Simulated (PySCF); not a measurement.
Complete the table, then read it.

```
no.               species (SMILES)  atoms  electrons  dipole moment (D)  HOMO energy (eV)  LUMO energy (eV)  smallest rotational constant (GHz)
  1          C=C[Si@@H]1CC=C(CF)C1     20         76               2.11                 ?             -0.42                               0.590
  2                O=Cc1cccc(Cl)c1     14         72               1.92             -7.62             -2.19                               0.652
  3       C#CP[P@](=S)(CC)C(F)(F)F     18        110               2.69                 ?             -1.31                               0.577
  4                  CCCN(NC)C(C)C     27         74               1.42             -6.15              1.33                               0.820
  5             CC[Si@H]1C=CC=C1CF     20         76                  ?             -6.48             -1.48                               0.745
  6                   CCc1nnc(C)s1     16         68               3.09             -7.40             -0.94                               1.002
  7          CC1=C([SiH3])CP(CP)C1     23         94               0.32             -6.54                 ?                               0.734
  8   CC[Si@@H]1C[SiH2][Si@@H]1C#N     19         84               4.08             -7.82                 ?                               0.663
  9  C#CC[C@@H](C)[Si@H]1C[C@@H]1F     20         76               2.56                 ?              0.47                               0.649
```

Levels: PBE0/pcSseg-1 for dipole moment, HOMO energy and LUMO energy; GFN2-xTB for smallest rotational constant. Geometries: GFN2-xTB. Each SMILES stands for a single optimised conformer of the isolated species, non-relativistic unless stated; the electronic structure was computed with PySCF and density fitting.

The conformers computed, where there is a choice (atom-mapped SMILES and torsion angles):
- `[O:1]=[CH:2][c:3]1[cH:4][cH:5][cH:6][c:7]([Cl:8])[cH:9]1`: O1–C2–C3–C4 0°
- `[CH:1]#[C:2][PH:3][P@:4](=[S:5])([CH2:6][CH3:7])[C:8]([F:9])([F:10])[F:11]`: C2–P3–P4–S5 -53°, P3–P4–C6–C7 172°, P3–P4–C8–F9 148°
- `[CH3:1][CH2:2][CH2:3][N:4]([NH:5][CH3:6])[CH:7]([CH3:8])[CH3:9]`: C1–C2–C3–N4 -178°, C2–C3–N4–N5 -68°, C3–N4–N5–C6 142°, C3–N4–C7–C8 49°
- `[CH3:1][CH2:2][Si@H:3]1[CH:4]=[CH:5][CH:6]=[C:7]1[CH2:8][F:9]`: C1–C2–Si3–C4 75°, C6–C7–C8–F9 -178°
- `[CH3:1][CH2:2][c:3]1[n:4][n:5][c:6]([CH3:7])[s:8]1`: C1–C2–C3–N4 109°
- `[CH3:1][CH2:2][Si@@H:3]1[CH2:4][SiH2:5][Si@@H:6]1[C:7]#[N:8]`: C1–C2–Si3–C4 167°
- `[CH:1]#[C:2][CH2:3][C@@H:4]([CH3:5])[Si@H:6]1[CH2:7][C@@H:8]1[F:9]`: C2–C3–C4–C5 -179°, C3–C4–Si6–C7 95°

The conformers of `C=C[Si@@H]1CC=C(CF)C1` and `CC1=C([SiH3])CP(CP)C1` aren't listed.

**Question.** Row 1: the HOMO energy?

**Answer.** -6.95 eV.

**Question.** What is the HOMO energy in row 3?

**Answer.** -6.93 eV.

**Question.** Row 5: the dipole moment?

**Answer.** 1.38 D.

**Question.** What is the LUMO energy in row 7?

**Answer.** -0.27 eV.

**Question.** What is the LUMO energy in row 8?

**Answer.** -1.40 eV.

**Question.** What is the HOMO energy in row 9?

**Answer.** -6.66 eV.

**Question.** In the completed table, which rows hold the lowest and the highest HOMO energy, and what is the mean?

**Answer.** Row 8 the lowest (-7.82 eV), row 4 the highest (-6.15 eV); the mean over the 9 rows is -6.95 eV.

**Question.** In the completed table, which rows hold the lowest and the highest dipole moment, and what is the mean?

**Answer.** Row 7 the lowest (0.32 D), row 8 the highest (4.08 D); the mean over the 9 rows is 2.17 D.

**Question.** What is the HOMO–LUMO gap, row by row?

**Answer.** row 1: 6.53, row 2: 5.43, row 3: 5.62, row 4: 7.48, row 5: 5.00, row 6: 6.46, row 7: 6.27, row 8: 6.42, row 9: 7.13 eV.

Time and hardware: 9 timed runs behind this (PBE0/pcSseg-1 NMR shielding; inputs of 14 to 27 atoms) took 20 s to 3.5 min of wall time each (median 72 s), on one thread of various AMD EPYC, Arm Neoverse and Intel Xeon processors (where recorded). Some hosts were shared with other jobs, which can slow a run.
